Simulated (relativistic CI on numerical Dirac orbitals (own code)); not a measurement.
Method of calculation: Dirac-Coulomb-Breit CI, separate exchange-only KLI orbitals for each configuration, QED by a radiative potential, unscaled Slater integrals (own radial code, finite nucleus).

The strongest absorption lines from the ground level of an ion, among the configurations computed and to levels below about 482 eV (vacuum wavelength in Å, gf): 25.861 (0.0024), 26.064 (0.098), 26.527 (0.005), 26.626 (7), 27.030 (0.028), 27.375 (0.0076), 27.601 (0.038), 27.769 (1).

(1) Which ion is it?
A. Cf42+
B. Sg48+
C. Sg52+
D. Sg50+

Answers

(1) D. Sg50+ has 56 electrons and the ground level 4s²4p⁶4d¹⁰4f¹⁰ ⁵I8; the strongest line goes to 4s²4p⁶4d⁹4f¹¹ ⁵I°8. The pattern of lines fixes the number of electrons, and along that sequence the line energies rise steadily with the charge (about as its square where n changes within one kind of shell, about linearly where n is kept but much faster in heavy ions where fine structure, which grows about as Z⁴, sets the gap, and irregularly where shells cross), which fixes Z. Configurations outside the model, such as inner-shell arrays, can give stronger lines. At this charge energies of transitions that change n are usually good to better than 1 %, and those within a shell (Δn = 0) to a few per cent.

LS names give the leading component of a level, which can be under half, so a name can repeat, a term be missing and a line seem to break the LS rules.

The calculation behind this took 1.9 s of wall time on one thread (processor not recorded).
